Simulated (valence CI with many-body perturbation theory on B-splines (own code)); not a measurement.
**Fl⁸¹⁺: electric-dipole lines**

Computed by relativistic CI+MBPT: five valence electrons over a frozen Dirac-Fock core [Ar] 3d10, a basis of 11 s, 11 p, 10 d, 8 f, 5 g, 2 h functions for each j, with the one-electron correlation potential Σ1, the two-electron term Σ2, the three-electron term Σ3, Breit, model QED; selected CI, second order for the rest, scaled by the run's own slope (own B-spline code, finite nucleus).

The last digits are not significant, and no measured levels were compared; by estimate large intervals hold to a few tenths of a per cent, small ones and those within an open d or f shell to about a per cent. Among the levels kept, up to 2300 cm⁻¹ of a level comes from second order outside the variational space, and about a tenth of that is noise between levels of different J, which matters for small intervals. The start configuration was taken from a lighter ion of the sequence.

Lines 151 to 200 of 600 in falling wavelength, among levels below 2533.4 eV, chosen from the strongest by gf and those to the six lowest levels. Wavelengths and rates use the calculated energies. Electric multipoles are in the length gauge, E1 and E2 with the static RPA response of the core. Weak lines are less certain than strong ones. Lines between different terms over intervals too small for the method are left out, as are lines whose strength nearly cancels. The highest levels of a list are the least certain.

Levels are named by their leading jj configuration (3d3/2^4 stands for four electrons in 3d with j = 3/2), which in mixed levels can hold well under half, so a name can repeat and another be missing. Letters in brackets count levels of one name in rising energy.

```csv
λ vac (nm),Upper,Lower,A (s⁻¹),S (a.u.)
3.403,(4s 4p1/2^2 4d3/2 4f7/2) J=11/2,(4s 4p1/2^2 4p3/2 4f5/2) J=9/2,4.95e+10,1.16e-02
3.380,(4s^2 4p1/2 4d3/2 4f7/2) J=9/2 [a],(4s^2 4p1/2 4p3/2 4f5/2) J=7/2 [a],4.73e+10,9.01e-03
3.325,(4s^2 4p1/2 4d3/2 4f7/2) J=9/2 [b],(4s^2 4p1/2 4d3/2 4d5/2) J=7/2 [b],1.75e+11,3.18e-02
3.308,(4s^2 4p1/2 4p3/2 4f7/2) J=7/2 [a],(4s^2 4p1/2 4p3/2 4d5/2) J=5/2 [b],1.93e+11,2.75e-02
3.297,(4s^2 4p1/2 4p3/2 4f7/2) J=5/2 [a],(4s^2 4p1/2 4p3/2 4d5/2) J=5/2 [b],1.42e+11,1.51e-02
3.295,(4s^2 4p1/2 4p3/2 4f7/2) J=7/2 [b],(4s^2 4p1/2 4p3/2 4d5/2) J=7/2 [b],1.47e+11,2.08e-02
3.292,(4s^2 4p1/2 4d5/2 4f7/2) J=9/2 [a],(4s^2 4p1/2 4d5/2^2) J=9/2,2.66e+11,4.68e-02
3.291,(4s^2 4p1/2 4d5/2 4f7/2) J=7/2 [a],(4s^2 4p1/2 4d5/2^2) J=7/2,2.75e+11,3.87e-02
3.286,(4s 4p1/2^2 4p3/2 4f7/2) J=7/2 [b],(4s 4p1/2^2 4p3/2 4d5/2) J=5/2 [b],4.15e+11,5.82e-02
3.282,(4s^2 4p1/2 4p3/2 4f7/2) J=9/2 [b],(4s^2 4p1/2 4p3/2 4d5/2) J=7/2 [b],4.08e+11,7.12e-02
3.275,(4s 4p1/2^2 4p3/2 4f7/2) J=3/2,(4s 4p1/2^2 4p3/2 4d5/2) J=1/2,4.48e+11,3.10e-02
3.262,(4s^2 4p1/2 4p3/2 4f7/2) J=7/2 [b],(4s^2 4p1/2 4p3/2 4d5/2) J=5/2 [b],2.57e+11,3.53e-02
3.258,(4s 4p1/2^2 4d3/2 4f7/2) J=5/2 [b],(4s 4p1/2^2 4d3/2 4d5/2) J=3/2 [c],1.74e+11,1.79e-02
3.256,(4s^2 4p1/2 4d3/2 4f7/2) J=7/2 [b],(4s^2 4p1/2 4d3/2 4d5/2) J=5/2 [b],3.07e+11,4.18e-02
3.240,(4s^2 4p1/2 4p3/2 4f7/2) J=5/2 [b],(4s^2 4p1/2 4p3/2 4d5/2) J=3/2 [b],4.99e+11,5.02e-02
3.237,(4s^2 4p1/2 4p3/2 4f7/2) J=3/2,(4s^2 4p1/2 4p3/2 4d5/2) J=1/2,4.96e+11,3.32e-02
3.236,(4s 4p1/2^2 4p3/2 4f7/2) J=7/2 [a],(4s 4p1/2^2 4p3/2 4d5/2) J=7/2 [a],1.69e+11,2.26e-02
3.234,(4s 4p1/2^2 4p3/2 4f7/2) J=9/2 [a],(4s 4p1/2^2 4p3/2 4d5/2) J=7/2 [a],3.95e+11,6.59e-02
3.229,(4s^2 4p1/2 4d5/2 4f7/2) J=5/2 [a],(4s^2 4p1/2 4d5/2^2) J=5/2,4.72e+11,4.70e-02
3.222,(4s^2 4p1/2 4p3/2 4f7/2) J=3/2,(4s^2 4p1/2 4p3/2 4d5/2) J=3/2 [b],1.54e+11,1.02e-02
3.221,(4s^2 4p1/2 4d5/2 4f7/2) J=3/2 [a],(4s^2 4p1/2 4d5/2^2) J=3/2,5.42e+11,3.57e-02
3.215,(4s 4p1/2^2 4d3/2 4f7/2) J=3/2,(4s 4p1/2^2 4d3/2 4d5/2) J=1/2,5.16e+11,3.38e-02
3.215,(4s 4p1/2^2 4d3/2 4f7/2) J=7/2 [b],(4s 4p1/2^2 4d3/2 4d5/2) J=5/2 [b],4.37e+11,5.74e-02
3.213,(4s 4p1/2^2 4d3/2 4f7/2) J=3/2,(4s 4p1/2^2 4d3/2 4d5/2) J=3/2 [c],1.29e+11,8.44e-03
3.212,(4s^2 4p1/2 4d5/2 4f7/2) J=5/2 [a],(4s^2 4p1/2 4d5/2^2) J=3/2,1.06e+11,1.04e-02
3.204,(4s 4p1/2^2 4p3/2 4f7/2) J=5/2 [a],(4s 4p1/2^2 4p3/2 4d5/2) J=3/2 [a],5.38e+11,5.24e-02
3.199,(4s^2 4p1/2 4d3/2 4f7/2) J=5/2 [b],(4s^2 4p1/2 4d3/2 4d5/2) J=3/2 [b],4.74e+11,4.59e-02
3.190,(4s 4p1/2^2 4p3/2 4f7/2) J=5/2 [b],(4s 4p1/2^2 4p3/2 4d5/2) J=3/2 [b],5.13e+11,4.93e-02
3.184,(4s^2 4p1/2 4d5/2 4f7/2) J=3/2 [b],(4s^2 4p1/2 4d5/2^2) J=1/2,7.15e+11,4.55e-02
3.181,(4s^2 4p1/2 4d3/2 4f7/2) J=9/2 [a],(4s^2 4p1/2 4d3/2 4d5/2) J=9/2,9.95e+10,1.58e-02
3.179,(4s^2 4p1/2^2 4f7/2) J=7/2,(4s^2 4p1/2^2 4d5/2) J=5/2,8.04e+11,1.02e-01
3.178,(4s^2 4p1/2 4d3/2 4f7/2) J=5/2 [a],(4s^2 4p1/2 4d3/2 4d5/2) J=3/2 [a],5.35e+11,5.08e-02
3.177,(4s^2 4p1/2 4p3/2 4f7/2) J=7/2 [a],(4s^2 4p1/2 4p3/2 4d5/2) J=5/2 [a],4.01e+11,5.08e-02
3.175,(4s 4p1/2^2 4d3/2 4f7/2) J=7/2 [b],(4s 4p1/2^2 4d3/2 4d5/2) J=7/2 [b],1.23e+11,1.56e-02
3.174,(4s^2 4p1/2 4d5/2 4f7/2) J=1/2,(4s^2 4p1/2 4d5/2^2) J=1/2,9.33e+11,2.94e-02
3.169,(4s 4p1/2^2 4d3/2 4f7/2) J=5/2 [b],(4s 4p1/2^2 4d3/2 4d5/2) J=3/2 [b],2.74e+11,2.58e-02
3.167,(4s 4p1/2^2 4p3/2 4f7/2) J=7/2 [a],(4s 4p1/2^2 4p3/2 4d5/2) J=5/2 [a],5.27e+11,6.62e-02
3.166,(4s^2 4p1/2 4d3/2 4f7/2) J=7/2 [a],(4s^2 4p1/2 4d3/2 4d5/2) J=5/2 [a],5.39e+11,6.75e-02
3.165,(4s^2 4p1/2 4d3/2 4f7/2) J=3/2,(4s^2 4p1/2 4d3/2 4d5/2) J=1/2,6.14e+11,3.84e-02
3.161,(4s^2 4p1/2 4d5/2 4f7/2) J=5/2 [b],(4s^2 4p1/2 4d5/2^2) J=5/2,2.26e+11,2.12e-02
3.161,(4s^2 4p1/2 4d5/2 4f7/2) J=7/2 [b],(4s^2 4p1/2 4d5/2^2) J=5/2,1.08e+12,1.34e-01
3.158,(4s 4p1/2^2 4d3/2 4f7/2) J=5/2 [b],(4s 4p1/2^2 4d3/2 4d5/2) J=5/2 [b],2.48e+11,2.31e-02
3.158,(4s 4p1/2^2 4d3/2 4f7/2) J=7/2 [a],(4s 4p1/2^2 4d3/2 4d5/2) J=5/2 [a],5.52e+11,6.86e-02
3.155,(4s 4p1/2^2 4d3/2 4f7/2) J=5/2 [a],(4s 4p1/2^2 4d3/2 4d5/2) J=3/2 [a],5.87e+11,5.46e-02
3.153,(4s^2 4p1/2 4d3/2 4f7/2) J=9/2 [a],(4s^2 4p1/2 4d3/2 4d5/2) J=7/2 [a],5.68e+11,8.79e-02
3.145,(4s^2 4p1/2 4d5/2 4f7/2) J=5/2 [b],(4s^2 4p1/2 4d5/2^2) J=3/2,1.14e+12,1.05e-01
3.141,(4s 4p1/2^2 4d3/2 4f7/2) J=9/2 [b],(4s 4p1/2^2 4d3/2 4d5/2) J=7/2 [b],5.36e+11,8.20e-02
3.141,(4s^2 4p1/2 4d3/2 4f7/2) J=3/2,(4s^2 4p1/2 4d3/2 4d5/2) J=3/2 [a],3.22e+11,1.97e-02
3.140,(4s^2 4p1/2 4d3/2 4f7/2) J=7/2 [a],(4s^2 4p1/2 4d3/2 4d5/2) J=7/2 [a],2.25e+11,2.75e-02
3.139,(4s^2 4p1/2 4p3/2 4f7/2) J=5/2 [a],(4s^2 4p1/2 4p3/2 4d5/2) J=3/2 [a],7.78e+11,7.12e-02
```

Timing: the calculation behind this needed 4.3 min of wall time on one thread of Arm Neoverse V1. The host was shared with other jobs.
